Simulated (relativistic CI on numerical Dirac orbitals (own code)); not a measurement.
Electric-dipole lines of Cf XLIII

Calculated at this level of theory: Dirac-Coulomb-Breit CI, orbitals from a KLI potential per configuration, model QED, unscaled Slater integrals (own radial code, finite nucleus).

CI space (outside the closed core [Ar] 3d10): 4s2 4p6 4d10 4f10, 4s2 4p6 4d9 4f11, 4s2 4p6 4d10 4f9 5s, 4s2 4p6 4d8 4f12, 4s2 4p6 4d10 4f8 5s2, 4s2 4p6 4d10 4f9 5p, 4s2 4p5 4d10 4f11, 4s2 4p6 4d10 4f8 5s 5p, 4s2 4p6 4d9 4f10 5s, 4s 4p6 4d10 4f11, 4s2 4p4 4d10 4f12, 4s2 4p5 4d9 4f12, 4p6 4d10 4f12, 4s 4p6 4d9 4f12, 4p6 4d10 4f11 5s, 4p6 4d10 4f11 5p. Levels of other configurations are missing.

```tsv
λ vac (Å)	Lower	Upper	A (s⁻¹)	E lower (eV)	E upper (eV)
32.131	4s2 4p6 4d10 4f10 5I_8 [1]	4s2 4p6 4d9 4f11 3I°_7 [384]	1.82e+10	0.000	385.871
32.321	4s2 4p6 4d10 4f10 5I_8 [1]	4s2 4p6 4d9 4f11 5K°_9 [367]	3.95e+11	0.000	383.600
32.332	4s2 4p6 4d10 4f10 5I_8 [1]	4s2 4p6 4d10 4f9 5s 1M°_9 [366]	1.06e+09	0.000	383.472
32.522	4s2 4p6 4d10 4f10 3G_5 [2]	4s2 4p6 4d9 4f11 3F°_4 [399]	1.88e+09	6.437	387.675
32.559	4s2 4p6 4d10 4f10 3G_5 [2]	4s2 4p6 4d10 4f9 5s 3K°_6 [397]	4.92e+08	6.437	387.238
32.616	4s2 4p6 4d10 4f10 3G_5 [2]	4s2 4p6 4d9 4f11 3H°_6 [390]	2.44e+11	6.437	386.575
32.632	4s2 4p6 4d10 4f10 3G_5 [2]	4s2 4p6 4d10 4f9 5s 3H°_6 [387]	1.94e+09	6.437	386.385
32.658	4s2 4p6 4d10 4f10 3D_2 [3]	4s2 4p6 4d9 4f11 3P°_2 [393]	4.54e+10	7.431	387.077
32.966	4s2 4p6 4d10 4f10 3H_6 [4]	4s2 4p6 4d9 4f11 3H°_6 [390]	9.31e+09	10.479	386.575
33.021	4s2 4p6 4d10 4f10 3F_4 [5]	4s2 4p6 4d9 4f11 3F°_4 [399]	1.89e+09	12.207	387.675
33.028	4s2 4p6 4d10 4f10 3H_6 [4]	4s2 4p6 4d9 4f11 3I°_7 [384]	1.14e+11	10.479	385.871
33.105	4s2 4p6 4d10 4f10 3F_4 [6]	4s2 4p6 4d9 4f11 3F°_4 [399]	4.57e+10	13.162	387.675
33.490	4s2 4p6 4d10 4f10 5I_7 [7]	4s2 4p6 4d9 4f11 3H°_6 [390]	1.10e+09	16.357	386.575
33.553	4s2 4p6 4d10 4f10 5I_7 [7]	4s2 4p6 4d9 4f11 3I°_7 [384]	1.41e+09	16.357	385.871
33.574	4s2 4p6 4d10 4f10 1D_2 [8]	4s2 4p6 4d9 4f11 3P°_2 [393]	7.16e+09	17.793	387.077
33.919	4s2 4p6 4d10 4f10 5I_8 [9]	4s2 4p6 4d9 4f11 3I°_7 [384]	4.54e+08	20.342	385.871
33.933	4s2 4p6 4d10 4f10 5F_5 [10]	4s2 4p6 4d9 4f11 3F°_4 [399]	8.17e+08	22.299	387.675
33.978	4s2 4p6 4d10 4f10 3G_4 [11]	4s2 4p6 4d9 4f11 3F°_4 [399]	5.09e+09	22.776	387.675
34.036	4s2 4p6 4d10 4f10 5F_5 [10]	4s2 4p6 4d9 4f11 3H°_6 [390]	6.12e+09	22.299	386.575
34.090	4s2 4p6 4d10 4f10 5F_3 [13]	4s2 4p6 4d9 4f11 3F°_4 [399]	3.10e+09	23.975	387.675
34.131	4s2 4p6 4d10 4f10 5I_8 [9]	4s2 4p6 4d9 4f11 5K°_9 [367]	2.28e+10	20.342	383.600
34.146	4s2 4p6 4d10 4f10 5F_3 [13]	4s2 4p6 4d9 4f11 3P°_2 [393]	3.21e+09	23.975	387.077
34.154	4s2 4p6 4d10 4f10 3D_1 [14]	4s2 4p6 4d9 4f11 3P°_2 [393]	2.69e+09	24.067	387.077
34.189	4s2 4p6 4d10 4f10 5S_2 [15]	4s2 4p6 4d9 4f11 3P°_2 [393]	2.14e+09	24.431	387.077
34.194	4s2 4p6 4d10 4f10 5G_6 [12]	4s2 4p6 4d9 4f11 3I°_7 [384]	1.93e+10	23.285	385.871
34.446	4s2 4p6 4d10 4f10 3F_3 [20]	4s2 4p6 4d9 4f11 3F°_4 [399]	5.00e+09	27.738	387.675
34.448	4s2 4p6 4d10 4f10 5D_4 [21]	4s2 4p6 4d9 4f11 3F°_4 [399]	1.66e+09	27.759	387.675
34.449	4s2 4p6 4d10 4f10 3I_7 [18]	4s2 4p6 4d9 4f11 3H°_6 [390]	8.07e+08	26.673	386.575
34.503	4s2 4p6 4d10 4f10 3F_3 [20]	4s2 4p6 4d9 4f11 3P°_2 [393]	4.57e+09	27.738	387.077
34.517	4s2 4p6 4d10 4f10 3I_7 [18]	4s2 4p6 4d9 4f11 3I°_7 [384]	2.47e+09	26.673	385.871
34.539	4s2 4p6 4d10 4f10 3L_9 [16]	4s2 4p6 4d9 4f11 5K°_9 [367]	2.47e+09	24.635	383.600
34.701	4s2 4p6 4d10 4f10 3G_5 [24]	4s2 4p6 4d9 4f11 3F°_4 [399]	1.73e+09	30.381	387.675
34.808	4s2 4p6 4d10 4f10 1I_6 [23]	4s2 4p6 4d9 4f11 3I°_7 [384]	3.38e+09	29.673	385.871
34.808	4s2 4p6 4d10 4f10 3G_5 [24]	4s2 4p6 4d9 4f11 3H°_6 [390]	1.10e+10	30.381	386.575
34.814	4s2 4p6 4d10 4f10 3L_9 [16]	4s2 4p6 4d9 4f11 5L°_10 [346]	9.26e+09	24.635	380.767
34.838	4s2 4p6 4d10 4f10 3H_4 [26]	4s2 4p6 4d9 4f11 3F°_4 [399]	7.15e+09	31.788	387.675
34.854	4s2 4p6 4d10 4f10 3M_10 [22]	4s2 4p6 4d9 4f11 5K°_9 [367]	2.09e+09	27.879	383.600
34.923	4s2 4p6 4d10 4f10 3P_2 [28]	4s2 4p6 4d9 4f11 3P°_2 [393]	2.37e+09	32.056	387.077
34.970	4s2 4p6 4d10 4f10 3I_6 [27]	4s2 4p6 4d9 4f11 3H°_6 [390]	3.04e+09	32.028	386.575
35.134	4s2 4p6 4d10 4f10 3M_10 [22]	4s2 4p6 4d9 4f11 5L°_10 [346]	7.73e+09	27.879	380.767
35.328	4s2 4p6 4d10 4f10 1K_7 [30]	4s2 4p6 4d9 4f11 3I°_7 [384]	5.50e+09	34.917	385.871
35.349	4s2 4p6 4d10 4f10 1L_8 [29]	4s2 4p6 4d9 4f11 5K°_9 [367]	1.78e+09	32.860	383.600
35.556	4s2 4p6 4d10 4f10 3H_5 [36]	4s2 4p6 4d9 4f11 3H°_6 [390]	3.98e+09	37.873	386.575
35.714	4s2 4p6 4d10 4f10 3G_5 [37]	4s2 4p6 4d9 4f11 3H°_6 [390]	2.05e+09	39.417	386.575
36.773	4s2 4p6 4d10 4f10 1L_8 [53]	4s2 4p6 4d9 4f11 5K°_9 [367]	1.11e+09	46.443	383.600
```

Terms are leading LS components. Brackets give the number of a level in order of energy, since labels repeat. The list gives strong lines, with weight on those to low levels, without lines whose two gauges differ by over a factor of 2.5, among the lowest 400 of 9825 levels, so that lines to higher ones, which can be the strongest, are missing. Levels whose partners in the same complex of configurations lie outside the list can be far off, and so can their lines. Rates are taken at the computed energies, electric ones in the length gauge.

At this charge energies of transitions that change n are usually good to better than 1 %, and those within a shell (Δn = 0) to a few per cent.

LS names give the leading component of a level, which can be under half, so a name can repeat, a term be missing and a line seem to break the LS rules.

The run behind this took 14 s of wall time on one thread (processor not recorded).
